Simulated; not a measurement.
Consider the hydrogenolysis of the Si–F bond: `C[Se][SiH2]F` + H₂ → `C[Se][SiH3]` + H–F.

Program: an electronic-structure code. Geometries: PBE0-D4/def2-TZVP. ΔE: electronic, gas phase. CCSD(T)/CBS adds triple-zeta CCSD(T) − MP2 to the extrapolated MP2 energy (def2 sets, frozen cores). This one scheme is used for every species. Functionals use def2-TZVPP. For Se outer-core shells are correlated without core-valence functions, which leaves a few kJ/mol of doubt a bond. Scalar relativity is left out up to krypton. Each species was taken in one conformer, which may not be the lowest.

| level | ΔE (kJ/mol) |
| --- | --- |
| ωB97M-V | 109.5 |
| revPBE | 97.7 |
| LC-ωPBE | 102.3 |
| CCSD/def2-SVP | 88.9 |

Q: What does CCSD(T)/CBS give? (Best estimate.)

A: The calculation gave: +106.2 kJ/mol. The listed levels differ from it by 3.3, -8.5, -3.9, -17.3 kJ/mol.

Largest T1 diagnostic among the species: 0.010.

Leaving LDA and LC-ωPBE aside and taking each functional with its dispersion term where it has one, the values, not all of them listed here, spread over 14.9 kJ/mol, from HSE06-D4 to r2SCAN-D4. From r2SCAN to r2SCAN0 (25 % exact exchange), in def2-TZVPP and without D4, ΔE moves by −4.6 kJ/mol.

CCSD(T)/CBS has its own doubt, a few kJ/mol and more with outer-core shells, so smaller differences from it don't rank the levels.

Wall times of runs on species here (2 to 9 atoms): PBE0-D4/def2-TZVPP single point (4 runs), 0.05 to 7 s each on 2 to 4 threads; LC-wPBE/def2-TZVPP single point, 2.4 s on 4 threads; HSE06-D4/def2-TZVPP single point, 7.5 s on 2 threads; CCSD(T)/def2-TZVPP single point (4 runs), 0.1 s to 2.9 min each on 2 to 4 threads. The processor was Arm Neoverse V1 (where recorded). Some hosts were shared, and the program was a development build.
